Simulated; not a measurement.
Values are calculated unless marked as measured or tabulated.
The tungsten ion W2+, 72 electrons, occupied as [Kr] 4d10 4f14 5s1 5p6 5d5 (not the ground configuration). Level of theory: Dirac Kohn-Sham, B86b exchange with PBE correlation, spin-unpolarised, spherical densities, finite nucleus; open shells are shared between the two j in proportion to 2j + 1; Fermi nuclear charge, rms radius 5.3658 fm (a radial shooting solver on a logarithmic mesh with Libxc functionals).

Normalised radial functions P(r) = r R(r) (large component), r in bohr:

r            5s1/2    5p1/2   4f5/2
0.0006791   0.0483   0.0042  0.0000
0.0009058   0.0604   0.0057  0.0000
0.001208    0.0751   0.0077  0.0000
0.001624    0.0930   0.0107  0.0000
0.002166    0.1130   0.0149  0.0000
0.002889    0.1349   0.0210  0.0000
0.003854    0.1574   0.0299  0.0000
0.005181    0.1778   0.0435  0.0000
0.00691     0.1901   0.0625  0.0000
0.009217    0.1875   0.0894  0.0001
0.01229     0.1604   0.1256  0.0002
0.0164      0.0992   0.1708  0.0006
0.02204    -0.0040   0.2215  0.0016
0.0294     -0.1330   0.2609  0.0043
0.03921    -0.2533   0.2647  0.0112
0.0523     -0.2978   0.1985  0.0281
0.07032    -0.1887   0.0330  0.0678
0.09379     0.0770  -0.1940  0.1486
0.1251      0.3610  -0.3679  0.2976
0.1668      0.3990  -0.3156  0.5342
0.2225      0.0334   0.0315  0.8414
0.2992     -0.4953   0.4640  1.1466
0.399      -0.5803   0.5279  1.3067
0.5322      0.0039   0.0492  1.2451
0.7098      0.7992  -0.6516  0.9940
0.9543      1.1570  -1.0647  0.6560
1.273       0.9113  -0.9586  0.3609
1.698       0.4521  -0.5697  0.1591
2.264       0.1395  -0.2250  0.0536
3.02        0.0246  -0.0555  0.0128
4.06        0.0020  -0.0071  0.0018
5.416       0.0001  -0.0004  0.0001

5s1/2: eigenvalue -98.031 eV, 4 radial nodes at r = 0.0218, 0.0872, 0.227, 0.531 bohr, <r> = 1.06 bohr, 90 % of the charge inside 1.52 bohr. 5p1/2: eigenvalue -69.148 eV, 3 radial nodes at r = 0.0735, 0.218, 0.543 bohr, <r> = 1.16 bohr, 90 % of the charge inside 1.70 bohr. 4f5/2: eigenvalue -54.667 eV, 0 radial nodes, <r> = 0.599 bohr, 90 % of the charge inside 0.990 bohr.

Cost: the calculation behind this took 0.19 s of wall time on one thread (processor not recorded).
